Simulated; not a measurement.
Q: The mean radii <r> (bohr) of the occupied orbitals of an atom or ion are listed with their occupations. Calculated with a radial shooting solver on a logarithmic mesh with Libxc functionals: non-relativistic Kohn-Sham, exchange-only B88, spin-unpolarised, spherical densities, point nucleus.

orbital  occ.      <r>
1s          2  0.01439
2s          2  0.05992
2p          6  0.05045
3s          2   0.1477
3p          6   0.1396
3d         10   0.1203
4s          2   0.3079
4p          6   0.3053
4d         10   0.2974
4f         14   0.2769
5s          2   0.6136
5p          6   0.6321
5d         10   0.6796
6s          2    1.368
5f         14   0.8476
6p          6    1.525
6d          3    2.328
7s          2    4.029

Name the element and its charge.

A: Z = 105, dubnium, charge 0: Db in [Rn] 5f14 6d3 7s2. The 1s radius gives Z: for a bare nucleus <r> = 1.5/Z, 0.01429 bohr for Z = 105, and screening makes it slightly larger (0.01439 here). The occupations add up to 105, and the charge is Z minus that.

Time and hardware: the run behind this needed 0.16 s of wall time on one thread (processor not recorded).
